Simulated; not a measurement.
Polarisabilities and homonuclear dispersion coefficients (atomic units). Code: a radial shooting solver on a logarithmic mesh with Libxc functionals. Model: scalar-relativistic Kohn-Sham, LDA (Slater exchange, Perdew-Wang correlation), spin-unpolarised, spherical densities, finite nucleus; Fermi nuclear charge, rms radius of each element as measured or else 0.836 A^(1/3) + 0.57 fm. Response by self-consistent Sternheimer equations with the Hartree and adiabatic LDA kernel, the relativistic mass of each level held fixed and spin-orbit coupling left out. "Uncoupled" leaves out the induced potential. Quadrupole and octupole values are given only where no p, d or f shell is open.

species,configuration,alpha1 (bohr^3),"alpha1, uncoupled",alpha2 (bohr^5),alpha3 (bohr^7),C6,C8,recommended alpha1
Ar,[Ar],12.03,18.00,61.52,693.0,70.68,1905,11.083 +/- 0.007
Ar+,[Ne] 3s2 3p5,7.103,11.10,-,-,32.14,-,-
Ar2+,[Ne] 3s2 3p4,4.844,7.834,-,-,17.04,-,-
Ar3+,[Ne] 3s2 3p3,3.581,5.945,-,-,9.790,-,-
Ar4+,[Ne] 3s2 3p2,2.798,4.721,-,-,5.915,-,-
Ar5+,[Ne] 3s2 3p1,2.286,3.864,-,-,3.712,-,-
Ar6+,[Ne] 3s2,1.957,3.228,1.719,2.444,2.433,14.43,-

Recommended values: Schwerdtfeger and Nagle, table of static dipole polarisabilities (2023 update), measured or computed.

Beside tabulated values, note that spin-unpolarised runs miss the spin-polarisation part of the exchange energy of open shells.

Cost: 7 timed runs behind this took 0.19 to 2.7 s of wall time each (median 0.2 s), on one thread (processor not recorded).
